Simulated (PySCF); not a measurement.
H2S2, triplet, geometry from GFN2-xTB (a higher spin typed on purpose: for a closed-shell molecule this is an excited state); DF-MP2/def2-SVP (PySCF).

This input is right and runs as meant.

Input for PySCF:
```python
from pyscf import gto, scf, mp

mol = gto.M(
    atom='''
S    -1.02408984   -0.06334486    0.72468463
S     1.02408984    0.06334486   -0.72468463
H    -1.73729574   -0.08439395   -0.39468222
H     1.73729574    0.08439395    0.39468222
''',
    basis='def2-svp',
    spin=2,
    verbose=4,
)

mf = scf.UHF(mol)
mf = mf.density_fit(auxbasis='def2-universal-jkfit')
mf.kernel()

pt = mp.MP2(mf, frozen=10)
pt.kernel()
print('E(MP2) = %.10f' % pt.e_tot)
```

It converges to -796.14682 Eh.

Edit:
```diff
-pt = mp.MP2(mf, frozen=10)
+pt = mp.MP2(mf, frozen=[1, 2, 3, 4, 5, 6, 7, 8, 9, 10])
 pt.kernel()
```

Q: What happens when this is run?

A: The frozen orbitals were listed from 1, but PySCF counts from 0. The run ends without an error, but with the wrong result: -796.10446 Eh against -796.14682 Eh for the correct input (26.58 kcal/mol). Signs: MP2 correlation energy -0.2188 Eh in place of -0.2611 Eh.

Edit:
```diff
-pt = mp.MP2(mf, frozen=10)
+pt = mp.MP2(mf)
 pt.kernel()
```

Q: What happens when this is run?

A: frozen was left out, so core electrons are correlated in a valence basis. The run ends without an error, but with the wrong result: -796.16524 Eh against -796.14682 Eh for the correct input (-11.56 kcal/mol). Signs: MP2 correlation energy -0.2795 Eh in place of -0.2611 Eh.

Edit:
```diff
 pt.kernel()
-print('E(MP2) = %.10f' % pt.e_tot)
+print('E(MP2) = %.10f' % pt.e_corr)
```

Q: Predict the outcome of the edited job.

A: pt.e_corr was printed as the total energy. The run ends without an error and prints the correlation energy, -0.26113 Eh, under the name of the total, which is -796.14682 Eh.

Edit:
```diff
-pt = mp.MP2(mf, frozen=10)
+pt = mf.MP2(frozen=10)
 pt.kernel()
```

Q: What does the program do after this edit?

A: frozen was passed through mf.MP2(...) on a density-fitted mean field. The run ends without an error, but with the wrong result: -796.16524 Eh against -796.14682 Eh for the correct input (-11.56 kcal/mol). Signs: MP2 correlation energy -0.2795 Eh in place of -0.2611 Eh.
